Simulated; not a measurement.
Basis-set series for `[CH3][Zn][N]([SiH3])[SiH3]`. Total charge 0; spin multiplicity 1. All single points use the PBE0-D4/def2-TZVP geometry. It is one conformer, not always the lowest.

| functional | basis | functions | energy (Eh) | HOMO (eV) | LUMO (eV) |
| --- | --- | --- | --- | --- | --- |
| PBE0-D4 | def2-TZVPP | 336 | -2456.15536 | -7.29 | -0.62 |
| PBE0-D4 | def2-QZVPP | 624 | -2456.22574 | -7.31 | -0.71 |
| ωB97M-V | def2-TZVPP | 336 | -2456.56163 | -9.57 | 0.89 |
| ωB97M-V | def2-QZVPP | 624 | -2456.62862 | -9.58 | 0.53 |

(1) Give the rows for def2-SVP. (Best estimate.)

Results:

(1) Computed: 
```json
{"functional": "PBE0-D4", "basis": "def2-SVP", "functions": "140", "energy (Eh)": "-2455.58103", "HOMO (eV)": "-7.15", "LUMO (eV)": "-0.40"}
{"functional": "ωB97M-V", "basis": "def2-SVP", "functions": "140", "energy (Eh)": "-2455.98033", "HOMO (eV)": "-9.37", "LUMO (eV)": "1.13"}
```

Positive LUMOs are unbound and depend on the basis. Scalar relativity is left out up to krypton.

Wall times of runs on this molecule (14 atoms): PBE0-D4/def2-QZVPP single point, 3.4 s; PBE0-D4/def2-TZVP vibrational analysis, 2.1 min. They ran on one NVIDIA H100 GPU, with 2 threads of AMD EPYC 7R13. The hosts and some GPUs were shared, and the program was a development build.
